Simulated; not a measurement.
Re LXIX, configuration [He] 2s2 2p3 (the NIST ground configuration). Method: Dirac Kohn-Sham, LDA (Slater exchange, Perdew-Wang correlation), spin-unpolarised, spherical densities, finite nucleus; open shells are shared between the two j in proportion to 2j + 1; Fermi nuclear charge, rms radius 5.3698 fm; computed with a radial shooting solver on a logarithmic mesh with Libxc functionals.

Unscreened Slater integrals over Kohn-Sham orbitals (eV). Large and small components are both included. Empty in this configuration: 3s1/2.

| integral | value |
|---|---|
| F0(2p3/2,2p3/2) | 365.10 |
| F2(2p3/2,2p3/2) | 174.54 |
| F0(2p3/2,2p1/2) | 385.97 |
| G2(2p3/2,2p1/2) | 169.44 |
| F0(2p3/2,2s1/2) | 346.68 |
| G1(2p3/2,2s1/2) | 194.73 |
| F0(2p3/2,1s1/2) | 494.89 |
| G1(2p3/2,1s1/2) | 87.771 |
| F0(2p3/2,3s1/2) | 183.33 |
| G1(2p3/2,3s1/2) | 19.366 |
| F0(2p1/2,2p1/2) | 412.28 |
| F0(2p1/2,2s1/2) | 364.49 |
| G1(2p1/2,2s1/2) | 187.43 |
| F0(2p1/2,1s1/2) | 570.16 |
| G1(2p1/2,1s1/2) | 99.943 |
| F0(2p1/2,3s1/2) | 187.41 |
| G1(2p1/2,3s1/2) | 19.905 |
| F0(2s1/2,2s1/2) | 336.04 |
| F0(2s1/2,1s1/2) | 484.87 |
| G0(2s1/2,1s1/2) | 58.642 |
| F0(2s1/2,3s1/2) | 181.14 |
| G0(2s1/2,3s1/2) | 17.545 |
| F0(1s1/2,1s1/2) | 1436.6 |
| F0(1s1/2,3s1/2) | 218.36 |
| G0(1s1/2,3s1/2) | 14.622 |
| F0(3s1/2,3s1/2) | 140.73 |

The run behind this took 0.05 s (wall time) on one thread (processor not recorded).
